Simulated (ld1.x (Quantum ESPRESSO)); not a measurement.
francium (Fr) TM: all-electron and pseudo phase curves

```
Element                 : Fr (Z = 87)
Generator               : ld1.x (Quantum ESPRESSO) 7.5
Type                    : norm-conserving Troullier–Martins (Kleinman–Bylander form)
Functional              : PW91
Relativity              : scalar-relativistic
Frozen core             : [Rn]
Valence charge          : 1
Reference configuration : 6d0 7s0.5 7p0.5
Partial waves           : 7s (bound): rc 4.10 bohr; 7p (bound): rc 3.70 bohr; 6d (bound, empty): rc 4.20 bohr
Local potential         : all-electron potential smoothed inside 3.40 bohr (lloc = -1)
Core correction         : a·sin(br)/r model core inside 2.10 bohr
```

The phase is arctan(r·u′/u) with u = r·R(r), unwrapped; energies in Ry, scanned from -2 to 5 Ry. A pole is an energy at which the radial function vanishes at the test radius. The pseudo phase is shifted by a multiple of π to meet the all-electron one at the reference energy, and phase errors are pseudo minus all-electron; the curves can meet again beyond the range given. Levels narrower than the energy grid can be missing from the lists of poles.

```json
{"channel": "s", "radius (bohr)": "4.55", "reference energy (Ry)": "-0.19", "poles, all-electron": "0.62, 3.80", "poles, pseudo": "-1.00, 0.57, 2.51", "unbroken range about the reference energy with phases within 0.05 rad": "-1.0 to 1.0", "phase error 1 Ry above the reference energy (rad)": "-0.024"}
{"channel": "p", "radius (bohr)": "4.55", "reference energy (Ry)": "-0.07", "poles, all-electron": "-0.92, 1.40, 4.85", "poles, pseudo": "2.17", "unbroken range about the reference energy with phases within 0.05 rad": "-0.1 to 0.1", "phase error 1 Ry above the reference energy (rad)": "+0.177"}
{"channel": "d", "radius (bohr)": "4.55", "reference energy (Ry)": "-0.05", "poles, all-electron": "0.37, 2.74", "poles, pseudo": "0.37, 2.59", "unbroken range about the reference energy with phases within 0.05 rad": "below 1.1", "phase error 1 Ry above the reference energy (rad)": "-0.015"}
```

Note: ghost states, extra bound levels that the all-electron valence spectrum of the same l lacks: p at -163.2 eV, s at -13.9 eV, p at -1.63 eV. A true bound ghost makes a file unfit for plane-wave use.

Phases in the p channel:

| E (Ry) | all-electron | pseudo |
| --- | --- | --- |
| -2.00 | 1.400 | -1.735 |
| -1.52 | 1.362 | -1.760 |
| -1.04 | 1.039 | -1.802 |
| -0.56 | -1.820 | -1.879 |
| -0.08 | -2.071 | -2.071 |
| 0.40 | -3.814 | -3.199 |
| 0.88 | -4.561 | -4.369 |
| 1.36 | -4.705 | -4.588 |
| 1.84 | -4.793 | -4.674 |
| 2.32 | -4.911 | -4.727 |
| 2.80 | -5.441 | -4.774 |
| 3.28 | -7.485 | -4.832 |
| 3.76 | -7.726 | -4.950 |
| 4.24 | -7.801 | -5.686 |
| 4.72 | -7.844 | -7.538 |

Run time: the run behind this took 2.9 s on one thread (processor not recorded).
